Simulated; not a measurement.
Isoelectronic series with 55 electrons, all held in the configuration [Kr] 4d10 4f9, which need not be the ground one along the series. Method: scalar-relativistic Kohn-Sham, PBE, spin-polarised, spherical densities, point nucleus; open shells are filled with parallel spins first (spin-orbit coupling, left out, can overturn this in heavy ions); computed with a radial shooting solver on a logarithmic mesh with Libxc functionals. Total energies (hartree) and mean radii <r> (bohr) (* marks an orbital that is empty in some or all of the ions):

ion    E (hartree)  5p up*  5s down*  5s up*  4f down   4f up
Lr48+  -36110.9518  0.5063    0.4685  0.4677   0.2655  0.2649
Rf49+  -37007.3744  0.4982    0.4602  0.4594   0.2614  0.2608
Db50+  -37920.3726  0.4903    0.4522  0.4514   0.2574  0.2569
Sg51+  -38850.4020  0.4827    0.4444  0.4436   0.2536  0.2531
Bh52+  -39797.9527  0.4753    0.4367  0.4360   0.2499  0.2494
Hs53+  -40763.5530  0.4681    0.4292  0.4285   0.2462  0.2458
Mt54+  -41747.7739  0.4611    0.4219  0.4212   0.2427  0.2423
Ds55+  -42751.2349  0.4543    0.4147  0.4141   0.2393  0.2389
Rg56+  -43774.6095  0.4477    0.4077  0.4071   0.2360  0.2356
Cn57+  -44818.6327  0.4412    0.4009  0.4003   0.2328  0.2324
Fl59+  -46971.9254  0.4288    0.3875  0.3870   0.2266  0.2262

Run times: 11 timed runs behind this took 0.26 to 0.28 s of wall time each (median 0.27 s), on one thread (processor not recorded).
